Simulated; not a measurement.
The numbers below are computed, except where a source is named.
Correlation energies from several functionals, in hartree. Species: Cn [Rn] 5f14 6d10 7s2; As4+ [Ar] 3d10 4s1; Ar [Ar]; Eu [Xe] 4f7 6s2. Code: a radial shooting solver on a logarithmic mesh with Libxc functionals. Model: non-relativistic Kohn-Sham, LDA (Slater exchange, Perdew-Wang correlation), spin-polarised, spherical densities, point nucleus. Every spin shell is full or empty, so the densities are truly spherical. Functionals are evaluated on that one density, not self-consistently.

[
 {"functional": "PW92", "Cn": "-12.205", "As4+": "-2.7564", "Ar": "-1.4232", "Eu": "-6.1736"},
 {"functional": "VWN5", "Cn": "-12.251", "As4+": "-2.7697", "Ar": "-1.4296", "Eu": "-6.1997"},
 {"functional": "Wigner", "Cn": "-6.0873", "As4+": "-1.5410", "Ar": "-0.92980", "Eu": "-3.2913"},
 {"functional": "PBE", "Cn": "-7.4196", "As4+": "-1.4449", "Ar": "-0.70328", "Eu": "-3.5213"},
 {"functional": "LYP", "Cn": "-6.2583", "As4+": "-1.4517", "Ar": "-0.75160", "Eu": "-3.2464"},
 {"functional": "P86", "Cn": "-8.2934", "As4+": "-1.6394", "Ar": "-0.79889", "Eu": "-3.9846"},
 {"functional": "OP (B88)", "Cn": "-6.1751", "As4+": "-1.4095", "Ar": "-0.72556", "Eu": "-3.1557"},
 {"functional": "TPSS", "Cn": "-7.4146", "As4+": "-1.4465", "Ar": "-0.70769", "Eu": "-3.5234"},
 {"functional": "revTPSS", "Cn": "-7.4666", "As4+": "-1.4652", "Ar": "-0.72498", "Eu": "-3.5624"},
 {"functional": "r2SCAN", "Cn": "-7.4781", "As4+": "-1.4570", "Ar": "-0.69880", "Eu": "-3.5870"},
 {"functional": "B95", "Cn": "-9.2866", "As4+": "-1.7588", "Ar": "-0.81495", "Eu": "-4.3434"},
 {"functional": "Tao-Mo", "Cn": "-7.2912", "As4+": "-1.3815", "Ar": "-0.64897", "Eu": "-3.4245"}
]

Cost: 4 timed runs behind this took 0.16 to 0.39 s of wall time each, on one thread (processor not recorded).
